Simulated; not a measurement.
Problem. All-electron atom: Bk3+ in [Rn] 5f8. Calculated with a radial shooting solver on a logarithmic mesh with Libxc functionals: Dirac Kohn-Sham, PBE, spin-unpolarised, spherical densities, finite nucleus; open shells fill j = l - 1/2 first; Fermi nuclear charge, rms radius 5.82 fm (estimated from 0.836 A^(1/3) + 0.57 fm). Some entries of the table are withheld. Estimate them.

orbital,occ.,eigenvalue (Ry),r(max) (bohr)
1s1/2,2,-9681.773,0.007361
2s1/2,2,-1847.210,0.04472
2p1/2,2,-1786.968,0.03138
2p3/2,4,-1419.765,0.04098
3s1/2,2,(1),0.1266
3p1/2,2,(2),0.1167
3p3/2,4,(3),0.1356
3d3/2,4,(4),0.1039
3d5/2,6,(5),0.1088
4s1/2,2,-126.3644,0.2809
4p1/2,2,-113.4096,0.2762
4p3/2,4,-90.45279,0.3123
4d3/2,4,-69.85400,0.2993
4d5/2,6,-65.71273,0.3094
4f5/2,6,-38.58380,0.2599
4f7/2,8,-37.45709,0.2642
5s1/2,2,-30.24914,0.5756
5p1/2,2,-24.99804,0.5888
5p3/2,4,-19.22447,0.6616
5d3/2,4,-11.50499,(6)
5d5/2,6,-10.64364,(7)
6s1/2,2,-5.99807,1.210
6p1/2,2,-4.42817,1.311
6p3/2,4,-3.47592,1.510
5f5/2,6,-2.36228,0.8835
5f7/2,2,-2.24709,0.9013

Solution. 
(1) 3s1/2 eigenvalue (Ry): -475.6487
(2) 3p1/2 eigenvalue (Ry): -447.6126
(3) 3p3/2 eigenvalue (Ry): -361.8353
(4) 3d3/2 eigenvalue (Ry): -317.3553
(5) 3d5/2 eigenvalue (Ry): -300.4989
(6) 5d3/2 r(max) (bohr): 0.7049
(7) 5d5/2 r(max) (bohr): 0.7281

The run behind this took 0.31 s of wall time on one thread (processor not recorded).
